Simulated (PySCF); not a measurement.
Precursor series Ta F-CH3. Isolated molecules, 0 K electronic values unless said otherwise.

Calculation: PBE-D3(BJ)/def2-TZVP // PBE-D3(BJ)/def2-SVP (PySCF 2.14.0). 

| species | LUMO (eV) | HOMO (eV) | charge on the central atom (Mulliken) (e) | coordination number |
|---|---|---|---|---|
| 0 of 5 F replaced by CH3 | -3.53 | … | 1.57 | 5 |
| 1 of 5 F replaced by CH3 | … | -8.30 | 1.38 | 5 |
| 4 of 5 F replaced by CH3 ([Ta(F)(CH3)4]) | -2.97 | -6.20 | 1.08 | … |
| 5 of 5 F replaced by CH3 ([Ta(CH3)5]) | -2.51 | -5.91 | 1.10 | … |

Problem. Complete the blanks.

Solution. 
- 0 of 5 F replaced by CH3, HOMO (eV): -10.17
- 1 of 5 F replaced by CH3, LUMO (eV): -3.39
- 4 of 5 F replaced by CH3 ([Ta(F)(CH3)4]), coordination number: 5
- 5 of 5 F replaced by CH3 ([Ta(CH3)5]), coordination number: 5
